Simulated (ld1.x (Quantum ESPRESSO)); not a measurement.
Transferability test, TM potential for astatine

astatine (At), norm-conserving Troullier–Martins (Kleinman–Bylander form), made with ld1.x (Quantum ESPRESSO) 7.5 (PBE, scalar-relativistic). Core [Xe] 4f14 5d10, reference 6s2 6p4.5 (charge +0.5). Waves: 6s (bound): rc 1.80 bohr; 6p (bound): rc 2.10 bohr; 6d channel at 0.1 Ry: rc 1.60 bohr. Local part: the d channel. Core correction: a·sin(br)/r model core, default radius (core density twice the valence density).

Energies are relative to the spin-unpolarised reference configuration 6s2 6p4.5; without spin polarisation the order of configurations can differ from experiment. The frozen-core shift is the all-electron ΔE with the core orbitals held at their reference shape minus the fully relaxed ΔE.

Question: Give the all-electron excitation energy and the error of the potential for: 6s2 6p5; 6s2 6p4; 6s2 6p3; 6s2 6p5.3; 6s1 6p6; 6s1 6p5; 6s2 6p2.

Answer:

```tsv
valence configuration	charge	ΔE all-electron (eV)	error AE − PS (meV)	frozen-core shift (meV)
6s2 6p5	0	-4.267	+1.4	-0.7
6s2 6p4	+1	6.218	-4.5	+4.8
6s2 6p3	+2	24.920	-34	+42
6s2 6p5.3	-0.3	-5.942	+1.4	-0.1
6s1 6p6	0	8.598	-24	+13
6s1 6p5	+1	19.757	-42	+38
6s2 6p2	+3	52.547	-119	+152
```

A variational frozen-core shift is positive and of second order in the change. This column holds negative values, so the frozen-core run of ld1.x carries numerical noise or an error of first order here, and the column gives no more than the rough size of the effect.

Note: ghost states, extra bound levels that the all-electron valence spectrum of the same l lacks: s at -1574.1 eV, p at -819.7 eV. A true bound ghost makes a file unfit for plane-wave use.

Time and hardware: the calculation behind this took 1.7 s on one thread (processor not recorded).
